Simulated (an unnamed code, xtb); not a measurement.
PBE against PBE0 for trigermane (SMILES [GeH3][GeH2][GeH3]), multiplicity 1. Each level is taken at its own relaxed geometries (xtb for GFN2-xTB; the unnamed code for the rest; where no basis is named, def2-TZVP; DFT functionals carry a dispersion term only where D3 is named).

The structure compared is the lowest at PBE0 among those that both levels reach and that pass the checks made (modes over 15 cm⁻¹, clear bonding, no singlet with degenerate open orbitals and, where defined, T1 under 0.022 for singlets or 0.03 for open shells and <S²> within 0.1 of the pure value). Its geometry at PBE0:

```xyz
11

Ge    -2.0061     0.1795     0.3242
Ge     0.0000    -0.4814    -0.8670
Ge     2.0062     0.1801     0.3239
H     -2.0325    -0.4737     1.7160
H     -2.0354     1.7068     0.5012
H     -3.2664    -0.2508    -0.4449
H      0.0003    -2.0101    -1.0589
H     -0.0005     0.1646    -2.2657
H      2.0339    -0.4743     1.7152
H      2.0341     1.7072     0.5022
H      3.2664    -0.2482    -0.4462
```
Charge 0, spin multiplicity 1.

```tsv
quantity	GFN2-xTB	PBE	PBE0	PBE − PBE0
Cs saddle (mode on H atoms) above the C2v minimum (kcal/mol)	0.1	0.6	0.6	0.0
mean Ge–Ge bond (Å)	2.381	2.439	2.425	+0.014
mean Ge–H bond (Å)	1.503	1.549	1.538	+0.010
highest mode (cm⁻¹)	2030	2091	2158	-66
harmonic zero-point energy (kcal/mol)	36.21	37.69	39.06	-1.37
```

Energy differences are electronic, without zero-point terms. The ab initio and DFT runs are restricted. Only some starts were tried; other isomers or loose complexes may lie lower. Modes are matched by rank, not by symmetry. 

PBE0 is itself an approximate functional, so these are differences between two approximations. Differences are taken before rounding.
Bonds are judged by distance (1.2 times the sum of covalent radii, 1.32 for bridging hydrogen, 1.5 where pieces are held stiffly; atoms across a flat four-ring of two O, N, S or halogen bridges, and doubly bridged s-block atoms, are not joined).
